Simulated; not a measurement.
Values are calculated unless marked as measured or tabulated.
Problem. These are the eigenvalues of the occupied orbitals of an atom or ion with whole-number occupations (hartree). Code: a radial shooting solver on a logarithmic mesh with Libxc functionals. Model: scalar-relativistic Kohn-Sham, r2SCAN, spin-polarised, spherical densities, finite nucleus; meta-GGA in the generalised Kohn-Sham scheme; Fermi nuclear charge, rms radius of each element as measured or else 0.836 A^(1/3) + 0.57 fm.

1s: -4230.103
2s: -1004.934
2p: -890.0157

Which element is it, and in what charge state? The configuration may be excited. Open shells, if any, are filled with parallel spins first.

Solution. Z = 89, actinium, charge +79: Ac79+ in [Ne]. The list shows which subshells hold electrons but not how many an open one holds; the 1s level, -4230.1 hartree, gives Z - s = 92.0 by -(Z - s)^2/2, which with screening and relativity narrows Z to a few neighbours, and the depths of the outer levels then fix element, charge and occupations together.

Run time: the run behind this needed 0.07 s (wall time) on one thread (processor not recorded).
